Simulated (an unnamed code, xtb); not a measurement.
C6H11ClO2: 5 structures ranked

5 gas-phase structures of C6H11ClO2, from a drawn sample of its isomers (lower ones may exist). Each was relaxed with GFN2-xTB; where two conformers were screened, the lower at r2SCAN-D4/def2-SVP is listed:

A. `CC[C@H](CCl)CC(=O)O`, a singlet
B. `C[C@H](CCl)[C@@H](C)OC=O`, a singlet
C. `CCOC(=O)CCCCl`, a singlet
D. `CC[C@](C)(OC)C(=O)Cl`, a singlet
E. `CC(=O)OC(C)(C)CCl`, a singlet

Problem. Which do you expect lowest at r2SCAN-D4/def2-SVP, and how would the others follow?

Solution. Calculated order at r2SCAN-D4/def2-SVP: A (0.0), E (2.4), C (4.9), B (11.0), D (20.7) kcal/mol.

Energies above the lowest of each column, in kcal/mol; the last columns are at B3LYP/def2-SVP geometries:

| structure | GFN2-xTB | HF/STO-3G | r2SCAN-D4/def2-SVP | B3LYP/def2-SVP | PBE0-D4/def2-TZVP |
| --- | --- | --- | --- | --- | --- |
| A | 2.2 | 4.4 | 0.0 | 0.0 | 0.0 |
| E | 0.0 | 0.3 | 2.4 | 3.3 | 4.7 |
| C | 3.3 | 0.0 | 4.9 | 3.0 | 6.2 |
| B | 8.5 | 7.7 | 11.0 | 10.1 | 12.0 |
| D | 17.3 | 12.4 | 20.7 | 21.8 | 24.2 |

PBE0-D4/def2-TZVP puts A lowest; GFN2-xTB picks E, HF/STO-3G picks C. Some further structures that were screened fall inside this span and aren't listed. Flexible structures stand in one conformer each, not always the lowest.

Over these structures GFN2-xTB departs from r2SCAN-D4/def2-SVP by 1.5 kcal/mol on average once a common shift is removed. The r2SCAN-D4/def2-SVP energy: about 1.7 s on a shared host (unnamed code).

Hardware used for the timed runs behind this: 4 threads of Intel Xeon Platinum 8488C (Sapphire Rapids). The machines were shared with other jobs. The unnamed code was a development build.
